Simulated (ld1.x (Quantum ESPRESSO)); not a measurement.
Scattering properties, ultrasoft potential for Pb

- Element: lead (Pb)
- Generator: ld1.x (Quantum ESPRESSO) 7.5
- Type: ultrasoft
- Functional: PBE
- Relativity: scalar-relativistic
- Frozen core: [Xe] 4f14 5d10
- Valence charge: 4
- Reference configuration: 6s2 6p2
- Partial waves: 6s (bound): rcut 1.70, rcutus 2.25 bohr; 6s channel at 0.15 Ry: rcut 1.70, rcutus 2.25 bohr; 6p (bound): rcut 2.20, rcutus 2.60 bohr; 6p channel at 5 Ry: rcut 2.20, rcutus 2.60 bohr; 6d channel at 0.1 Ry: rc 2.15 bohr
- Local potential: the d channel
- Core correction: Bessel-smoothed model core inside 1.60 bohr
- Augmentation charge: built from norm-conserving waves at rcut, not smoothed further

The phase is arctan(r·u′/u) with u = r·R(r), unwrapped; energies in Ry, scanned from -3 to 5 Ry. A pole is an energy at which the radial function vanishes at the test radius. The pseudo phase is shifted by a multiple of π to meet the all-electron one at the reference energy, and phase errors are pseudo minus all-electron; the curves can meet again beyond the range given. Levels narrower than the energy grid can be missing from the lists of poles. n/a: not evaluated, since a narrow level or a reset projector energy made the automatic matching unsafe.

Question: For each channel, where are the poles, and over which energies does the pseudopotential scatter like the atom?

Answer:

```tsv
channel	radius (bohr)	reference energy (Ry)	poles, all-electron	poles, pseudo	unbroken range about the reference energy with phases within 0.05 rad	phase error 1 Ry above the reference energy (rad)
s	2.86	-0.88	-0.04	-0.04	below 2.7	-0.000
p	2.86	-0.26	1.45	0.50, 2.38	below 0.1	-2.440
d	2.86	0.10	-1.48, 3.86	none	n/a	n/a
```

A Bessel basis up to 400 Ry misses an occupied level by 0.21 Ry, so cutoffs and ghosts were not judged. Its overlap operator is not positive definite in a basis up to 400 Ry (lowest eigenvalue s -36.84), so the file is unfit for use: the generalised eigenproblem breaks down once the basis is large enough, and its test numbers describe a broken file.

Phases in the s channel:

| E (Ry) | all-electron | pseudo |
| --- | --- | --- |
| -3.00 | 1.310 | 1.310 |
| -2.52 | 1.261 | 1.261 |
| -2.04 | 1.167 | 1.167 |
| -1.56 | 0.903 | 0.902 |
| -1.08 | -0.439 | -0.439 |
| -0.60 | -1.353 | -1.353 |
| -0.12 | -1.551 | -1.551 |
| 0.36 | -1.643 | -1.643 |
| 0.84 | -1.712 | -1.712 |
| 1.32 | -1.784 | -1.783 |
| 1.80 | -1.881 | -1.878 |
| 2.28 | -2.057 | -2.046 |
| 2.76 | -2.517 | -2.459 |
| 3.24 | -3.607 | -3.471 |
| 3.72 | -4.223 | -4.151 |
| 4.20 | -4.437 | -4.390 |
| 4.68 | -4.538 | -4.499 |

Run time: the calculation behind this took 2.3 s (wall time) on one thread (processor not recorded).
